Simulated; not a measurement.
Reactions of ClH5OSi2 (`O[SiH2][SiH2]Cl`).

Gas-phase electronic energies from the program, PBE0-D4/def2-TZVP geometries. CCSD(T)/CBS is the MP2 limit (def2-TZVPP, def2-QZVPP) plus CCSD(T) − MP2 in def2-TZVPP, frozen cores. This one scheme is used for every species. Functionals use def2-TZVPP. Each species was taken in one conformer, which may not be the lowest. Close contacts that the SMILES don't draw, and that count in the energies: Cl···Al 2.53 Å in `[AlH2][SiH2][SiH2]Cl`.

```csv
reaction,PBE-D4 (eV)
`O[SiH2][SiH2]Cl` + `[SiH3]N[SiH2]Cl` → `[SiH3]N([SiH2]Cl)[SiH2]Cl` + `O[SiH3]`,-0.48
`O[SiH2][SiH2]Cl` + `C[SiH](O)F` → `C[SiH](F)O[SiH2]O` + `[SiH3]Cl`,-1.16
`O[SiH2][SiH2]Cl` + H₂S → `O[SiH2][SiH2]S` + HCl,0.28
`O[SiH2][SiH2]Cl` + `CC(=O)O` → `CC(=O)O[SiH2]Cl` + `O[SiH3]`,-0.70
`O[SiH2][SiH2]Cl` + H₂ → `O[SiH2][SiH3]` + HCl,0.76
`O[SiH2][SiH2]Cl` + `O[SiH3]` → `O[SiH2][SiH2]O[SiH3]` + HCl,0.05
`O[SiH2][SiH2]Cl` + `[AlH3]` → `[AlH2][SiH2][SiH2]Cl` + H₂O,0.14
`O[SiH2][SiH2]Cl` + `N[Si](O)(F)F` → `O[SiH2]N[Si](O)(F)F` + `[SiH3]Cl`,-0.65
`O[SiH2][SiH2]Cl` + `NBO` → `NBO[SiH2]Cl` + `O[SiH3]`,-0.87
`O[SiH2][SiH2]Cl` + `C[SiH](O)O` → `C[SiH](O)O[SiH2]O` + `[SiH3]Cl`,-1.16
```

Q: Give the CCSD(T)/CBS values in the same order. (Estimate.)

A: Computed: -0.72, -1.46, 0.35, -0.99, 0.77, -0.04, 0.37, -0.86, -1.16, -1.45 eV.

Largest T1 diagnostic: 0.015, for `CC(=O)O`.

Wall-clock times of runs on species here (2 to 14 atoms): PBE-D4/def2-TZVPP single point (24 runs), 0.1 to 7 s each on 2 to 4 threads, plus one NVIDIA H100 GPU for 4 of the runs; PBE0-D4/def2-TZVP vibrational analysis (20 runs), 0.15 s to 4 min each on 2 to 4 threads. They ran on various AMD EPYC and Arm Neoverse processors (where recorded). Some hosts and some GPUs were shared with other jobs. The program was a development build.
